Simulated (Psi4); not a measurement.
Cd (SMILES [Cd]), singlet (core potentials on Cd).

The Psi4 input:
```
memory 2 GB

molecule mol {
0 1
Cd    0.000000    0.000000    0.000000
}

set {
  basis def2-svp
  reference rks
}

energy('revpbe')
print_variables()
```

Problem. What does this run give for the number of basis functions and total energy?

Solution. 
```yaml
number_of_basis_functions: 31
total_energy: -167.796701 Ha
```
